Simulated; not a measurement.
(OH)2Al-O-SiH3 (AlSiO3H5). Total charge 0; singlet. Geometry relaxed at PBE0-D4/def2-SVP.

```xyz
10

Al   -1.033    0.657    0.186
O    -1.453    1.609    1.521
O    -2.105    0.530   -1.117
O     0.436   -0.173    0.119
Si    1.700   -1.112   -0.358
H    -0.905    1.735    2.297
H    -2.953    0.976   -1.144
H     2.832   -0.960    0.606
H     1.302   -2.553   -0.396
H     2.179   -0.709   -1.716
```

(1) Estimate the harmonic wavenumbers at RKS PBE0-D4/def2-SVP (unscaled). Is this a minimum?

Results:

(1) 16, 46, 70, 215, 252, 291, 336, 355, 505, 592, 611, 738, 740, 842, 951, 954, 968, 1006, 1150, 2225, 2225, 2230, 3988, 3993 cm⁻¹. Yes, no mode is imaginary beyond noise. Zero-point energy 151.3 kJ/mol. Run time 72 s (2 threads of AMD EPYC 7R13 on a shared host).
